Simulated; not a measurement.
Results of a calculation; reference values are marked as such.
Neutral moscovium, 115 electrons, occupied as [Rn] 5f14 6d10 7s2 7p3 (a chosen configuration; the ground configuration is not known).

Level of theory: non-relativistic Kohn-Sham, exchange-only B88, spin-polarised, spherical densities, point nucleus; open shells are filled with parallel spins first (spin-orbit coupling, left out, can overturn this in heavy ions); relativity is left out, which matters for an element this heavy (a radial shooting solver on a logarithmic mesh with Libxc functionals).

Energy parts (eV):
part                   energy
total             -1185986.65
kinetic            1185986.65
electron-nucleus  -2808810.48
Hartree             453721.07
exchange            -16883.89

Orbitals (lengths in bohr, moments of r in powers of bohr; <r^-3> diverges for s and p1/2):
orbital  occ.  eigenvalue (eV)  <r^-3>   <1/r>
1s up       1        -159677.1       -   114.4
1s down     1        -159677.1       -   114.4
2s up       1        -28993.17       -   27.39
2s down     1        -28993.16       -   27.39
2p up       3        -28254.45   56430   27.45
2p down     3        -28254.44   56430   27.45
3s up       1        -7891.882       -   11.00
3s down     1        -7891.874       -   11.00
3p up       3        -7512.260   13380   10.98
3p down     3        -7512.248   13380   10.98
3d up       5        -6801.923    2492   10.96
3d down     5        -6801.913    2492   10.96
4s up       1        -2268.916       -   5.202
4s down     1        -2268.901       -   5.202
4p up       3        -2080.190    3839   5.139
4p down     3        -2080.174    3839   5.139
4d up       5        -1724.840   675.5   5.020
4d down     5        -1724.824   675.5   5.020
4f up       7        -1223.205   193.8   4.851
4f down     7        -1223.191   193.8   4.851
5s up       1        -577.1580       -   2.593
5s down     1        -577.1289       -   2.593
5p up       3        -493.1458    1108   2.514
5p down     3        -493.1149    1108   2.514
5d up       5        -339.6218   176.4   2.347
5d down     5        -339.5866   176.5   2.347
5f up       7        -140.4637   39.91   2.039
5f down     7        -140.4178   39.92   2.040
6s up       1        -103.7119       -   1.207
6s down     1        -103.6259       -   1.208
6p up       3         -74.4072   234.9   1.118
6p down     3         -74.3073   235.2   1.119
6d up       5         -27.0952   26.65  0.9028
6d down     5         -26.8163   27.05  0.9094
7s up       1         -10.0093       -  0.4519
7s down     1          -8.0734       -  0.4635
7p up       3          -4.5085   19.87  0.3640
7p down     0          -2.4102   19.93  0.3579

The highest occupied level is 7p up at -4.509 eV. The electron density at the nucleus is 1.106e+06 e/bohr^3. The density falls to 0.001 e/bohr^3 at r = 5.14 bohr.

The calculation behind this took 0.27 s of wall time on one thread (processor not recorded).
